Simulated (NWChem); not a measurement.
All runs are NWChem calculations. System: C₄H₁₁As, charge 1, spin multiplicity 2, at the geometry of a parent with another charge or spin, in a state set for the comparison that need not be this species' ground state. Its SCF solution wasn't tested for a lower state. Level: ULC-wPBE (omega 0.3 per bohr)/def2-SVP.

Output (cleaned and shortened):

```
             Northwest Computational Chemistry Package (NWChem) 7.3.0
             --------------------------------------------------------

                                NWChem Input Module
                                -------------------

 Scaling coordinates for geometry "geometry" by  1.889725989
 (inverse scale =  0.529177249)

 Turning off AUTOSYM since
 SYMMETRY directive was detected!

                             Geometry "geometry" -> ""
                             -------------------------

 Output coordinates in angstroms (scale by  1.889725989 to convert to a.u.)

  No.       Tag          Charge          X              Y              Z
 ---- ---------------- ---------- -------------- -------------- --------------
    1 C                    6.0000     1.76895900     0.88043800     0.00000000
    2 C                    6.0000     0.24639100     0.78980300     0.00000000
    3 C                    6.0000    -0.32562600     1.45203600     1.25334500
    4 C                    6.0000    -0.32562600     1.45203600    -1.25334500
    5 As                  33.0000    -0.39311000    -1.11553500     0.00000000
    6 H                    1.0000     2.08766800     1.93882200     0.00000000
    7 H                    1.0000     2.20559100     0.40120000    -0.88980700
    8 H                    1.0000     2.20559100     0.40120000     0.88980700
    9 H                    1.0000    -1.42578500     1.40048900     1.27853400
   10 H                    1.0000    -0.04170200     2.51854700     1.28313300
   11 H                    1.0000     0.05700700     0.98322800     2.17413700
   12 H                    1.0000    -1.42578500     1.40048900    -1.27853400
   13 H                    1.0000     0.05700700     0.98322800    -2.17413700
   14 H                    1.0000    -0.04170200     2.51854700    -1.28313300
   15 H                    1.0000     0.55507800    -1.58948400    -1.09967000
   16 H                    1.0000     0.55507800    -1.58948400     1.09967000

 Effective nuclear repulsion energy (a.u.)     368.0757718584

            Nuclear Dipole moment (a.u.)
            ----------------------------
        X                 Y               Z
 ---------------- ---------------- ----------------
     0.0000075589     0.0000094486    -0.0000000000

      Symmetry information
      --------------------

 Group name             Cs
 Group number              2
 Group order               2
 No. of unique centers    10
[...]
 overlap   0.992  1.000  0.992  0.947  0.987  0.932  0.987  0.975  0.999  0.987

   alpha     21     22     23     24     25     26     27     28     29     30
    beta     20     21     23     24     25     26     27     28     29     30
 overlap   0.990  1.000  0.990  0.980  0.999  0.967  0.997  0.963  0.998  1.000

   alpha     31     32     33     34     35     36     37     38     39     40
    beta     33     31     32     34     35     36     37     38     39     40
 overlap   0.656  0.865  1.000  0.778  0.986  0.998  0.986  0.998  0.999  0.988

   alpha     41     42     43     44     45     46     47     48     49     50
    beta     41     42     43     44     45     46     48     47     49     50
 overlap   0.987  0.985  0.996  0.991  0.992  0.999  0.999  0.996  0.994  0.980

   alpha     51     52     53     54     55     56     57     58     59     60
    beta     52     51     53     54     55     57     56     58     60     59
 overlap   0.957  0.993  0.987  0.981  0.982  0.964  0.995  0.966  0.997  0.999

   alpha     61     62     63     64     65     66     67     68     69     70
    beta     61     62     63     64     65     66     67     68     69     70
 overlap   0.998  1.000  0.991  0.997  0.994  0.990  0.996  0.999  0.999  0.996

   alpha     71     72     73     74     75     76     77     78     79     80
    beta     71     72     74     73     75     76     77     78     79     80
 overlap   0.995  0.999  0.998  1.000  1.000  0.996  0.987  0.934  0.935  0.994

   alpha     81     82     83     84     85     86     87     88     89     90
    beta     81     82     83     84     85     86     87     88     89     90
 overlap   0.999  0.998  1.000  1.000  1.000  1.000  1.000  1.000  1.000  1.000

   alpha     91     92     93     94     95     96     97     98     99    100
    beta     91     92     93     94     95     96     97     98     99    100
 overlap   0.999  1.000  1.000  1.000  1.000  0.997  0.997  1.000  1.000  1.000

   alpha    101    102    103    104    105    106    107    108    109    110
    beta    101    102    103    104    105    106    107    108    109    110
 overlap   1.000  1.000  1.000  1.000  0.994  0.992  1.000  1.000  0.998  0.999

   alpha    111    112    113    114    115    116    117    118    119    120
    beta    111    112    113    114    115    116    117    118    119    120
 overlap   0.999  0.999  0.999  1.000  1.000  0.999  0.998  0.999  0.999  0.999

   alpha    121    122    123    124    125    126    127    128    129    130
    beta    121    122    123    124    125    126    127    128    129    130
 overlap   1.000  1.000  1.000  1.000  1.000  1.000  0.999  1.000  1.000  1.000

   alpha    131    132    133    134    135    136    137    138    139    140
    beta    131    132    133    134    135    136    137    138    139    140
 overlap   0.999  0.995  0.994  0.995  0.992  0.996  0.994  0.976  0.988  0.999

   alpha    141    142    143
    beta    141    142    143
 overlap   0.987  0.999  1.000

     --------------------------
     Expectation value of S2:
     --------------------------
      <S2> =      0.7561 (Exact =     0.7500)

 center of mass
 --------------
 x =  -0.11644758 y =  -0.27139753 z =   0.00000000

 moments of inertia (a.u.)
 ------------------
         870.009408516725        -147.510778365300           0.000000000000
        -147.510778365300         459.578585934874           0.000000000000
           0.000000000000           0.000000000000         916.233210242729

     Multipole analysis of the density
     ---------------------------------

     L   x y z        total         alpha         beta         nuclear
     -   - - -        -----         -----         ----         -------
     0   0 0 0      1.000000    -34.000000    -33.000000     68.000000

     1   1 0 0      0.142521      0.398232     -0.255719      0.000008
     1   0 1 0     -0.238899      0.551908     -0.790816      0.000009
     1   0 0 1     -0.000000     -0.000000      0.000000     -0.000000

     2   2 0 0    -27.873451    -95.442148    -90.597858    158.166554
     2   1 1 0      2.067783    -35.424691    -31.326182     68.818656
     2   1 0 1      0.000000      0.000000      0.000000      0.000000
     2   0 2 0    -23.084192   -198.267509   -190.624765    365.808081
     2   0 1 1     -0.000000     -0.000000     -0.000000     -0.000000
     2   0 0 2    -29.003701    -84.544377    -83.261052    138.801727

 Task  times  cpu:       98.2s     wall:       98.2s

 Total times  cpu:       98.2s     wall:       98.2s
```

Task: Write an NWChem input that would produce this output.

Result: One answer among several that fit: 
```
start mol
memory heap 200 mb stack 900 mb global 1100 mb
charge 1
geometry units angstroms nocenter noautoz
  C      1.768959     0.880438     0.000000
  C      0.246391     0.789803     0.000000
  C     -0.325626     1.452036     1.253345
  C     -0.325626     1.452036    -1.253345
  As    -0.393110    -1.115535     0.000000
  H      2.087668     1.938822     0.000000
  H      2.205591     0.401200    -0.889807
  H      2.205591     0.401200     0.889807
  H     -1.425785     1.400489     1.278534
  H     -0.041702     2.518547     1.283133
  H      0.057007     0.983228     2.174137
  H     -1.425785     1.400489    -1.278534
  H      0.057007     0.983228    -2.174137
  H     -0.041702     2.518547    -1.283133
  H      0.555078    -1.589484    -1.099670
  H      0.555078    -1.589484     1.099670
  symmetry group Cs
end
basis spherical
  * library def2-svp
end
dft
  xc xwpbe 1.00 cpbe96 1.0 hfexch 1.00
  cam 0.3 cam_alpha 0.00 cam_beta 1.00
  odft
  mult 2
  direct
  iterations 100
end
task dft energy
```
